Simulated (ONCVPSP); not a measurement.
# Pseudopotential generation for terbium: ONCV, LDA (Perdew-Zunger), scalar-relativistic.

ONCVPSP 4.0.1 was run on this input:

```
# ATOM AND REFERENCE CONFIGURATION
# atsym  z   nc   nv     iexc    psfile
  Tb 65.00    8    5        3      upf
#
#   n    l    f
    1    0    2.00
    2    0    2.00
    2    1    6.00
    3    0    2.00
    3    1    6.00
    3    2   10.00
    4    0    2.00
    4    1    6.00
    4    2   10.00
    4    3    9.00
    5    0    2.00
    5    1    6.00
    6    0    1.50
#
# PSEUDOPOTENTIAL AND OPTIMIZATION
# lmax
    3
#
#   l,   rc,      ep,       ncon, nbas, qcut
    0    2.10    0.00    4    7    4.70
    1    1.95    0.00    4    7    6.40
    2    1.05    0.00    5    9   17.10
    3    0.95    0.00    4    8   20.40
#
# LOCAL POTENTIAL
# lloc, lpopt,  rc(5),   dvloc0
    4    5    0.80    0.00
#
# VANDERBILT-KLEINMAN-BYLANDER PROJECTORs
# l, nproj, debl
    0    2    2.70
    1    2    4.00
    2    1    0.70
    3    3    2.30
#
# MODEL CORE CHARGE
# icmod, fcfact, rcfact
    3    5.25    1.70
#
# LOG DERIVATIVE ANALYSIS
# epsh1, epsh2, depsh
   -7.00    5.00    0.04
#
# OUTPUT GRID
# rlmax, drl
    6.00    0.01
#
# TEST CONFIGURATIONS
# ncnf
    4
# nvcnf
#   n    l    f
    5
    4    2   10.00
    4    3    9.00
    5    0    2.00
    5    1    6.00
    6    0    2.00
#
    5
    4    2   10.00
    4    3    9.00
    5    0    2.00
    5    1    6.00
    6    0    1.00
#
    5
    4    2   10.00
    4    3    9.00
    5    0    2.00
    5    1    6.00
    6    0    0.00
#
    6
    4    2   10.00
    4    3    9.00
    5    0    2.00
    5    1    6.00
    6    0    1.00
    6    1    1.00
#
```

Command:

```bash
oncvpsp.x < Tb.dat > Tb.out
```

Resulting log (shortened: citation, most of the input echo, consistency checks and plot data are left out):

```
[... start of the log left out ...]

       1                       -1.103394     57.97  WARNING - GHOST(-)
   2   1       -1.030198       -1.030151     57.97

   3   2       -5.506570       -5.506568    312.99

   4   3       -0.231676       -0.213416    545.60

 Testing for highly-localized positive-energy ghosts
       l    <radius>/rc     E Basis Diag.   E Cutoff

Test configuration 0

   n   l     f        eae           eps        diff
   1   0  2.0000-1904.23774595
   2   0  2.0000 -315.79601154
   2   1  6.0000 -280.74040610
   3   0  2.0000  -70.10884038
   3   1  6.0000  -59.29875385
   3   2 10.0000  -45.18556783
   4   0  2.0000  -13.95485346
   4   1  6.0000  -10.39394733
   4   2 10.0000   -5.50654802   -5.50656973   -2.17D-05
   4   3  9.0000   -0.23165215   -0.23167593   -2.38D-05
   5   0  2.0000   -1.86382293   -1.86382197    9.62D-07
   5   1  6.0000   -1.03023142   -1.03019828    3.31D-05
   6   0  1.5000   -0.23345153   -0.23344981    1.72D-06

    Total energies and differences
      AE_ref= -1.17011255D+04  AE_tst= -1.17011255D+04  dif=  0.00D+00
      PS_ref= -4.24555447D+02  PS_tst= -4.24555447D+02  dif=  4.55D-12
      PSP excitation error= -4.55D-12

Test configuration 1

sratom123: lschfb convergence ERROR n,l,iter=   4   3   4
```

The run stopped because the all-electron bound-state solver failed for one shell.

The run took about 2.7 s on one core of a shared server CPU.
